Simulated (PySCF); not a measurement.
C4H6F2, SMILES F[C@H]1CC[C@@H]1F.

Geometry: PBE0-D3(BJ)/def2-SVP. The structure was generated by enumeration; whether it is a known compound was not checked.

Vertical ionisation energy (IE) and electron affinity (EA) in eV. Rows of orbital energies are one-electron estimates. Where ΔSCF, EOM or ADC give a negative EA the extra electron is unbound and the value depends on the basis.

```tsv
level	IE	EA
−ε(HOMO), −ε(LUMO), PBE0/def2-TZVP (PySCF)	8.79	-1.14
−ε(HOMO), −ε(LUMO), PBE/def2-TZVP (PySCF)	7.19	-0.22
```
